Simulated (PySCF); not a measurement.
Here is a job for PySCF.
```python
from pyscf import gto, scf, dft, solvent

mol = gto.Mole()
mol.atom = '''
    As   -0.000000   -0.000000   -1.077880
    As    0.000000    0.000000    1.077880
'''
mol.basis = '6-31g'
mol.charge = -1
mol.spin = 1
mol.verbose = 4
mol.build()

mf = dft.UKS(mol)
mf.xc = 'm062x'
mf = mf.PCM()
mf.with_solvent.method = 'COSMO'
mf.with_solvent.eps = 4.7113
mf.kernel()
mf.analyze()
```

Estimate the number of basis functions that M062X/6-31G, COSMO(chloroform) in PySCF returns for this input.

54

Predict the total energy from M062X/6-31G, COSMO(chloroform).

-4471.138318 Ha

What HOMO energy does M062X/6-31G, COSMO(chloroform) give?

-3.24 eV

Predict the nuclear repulsion energy from M062X/6-31G, COSMO(chloroform).

267.3182 Eh

These values belong to the state on which the SCF converged, which isn't shown to be the lowest.
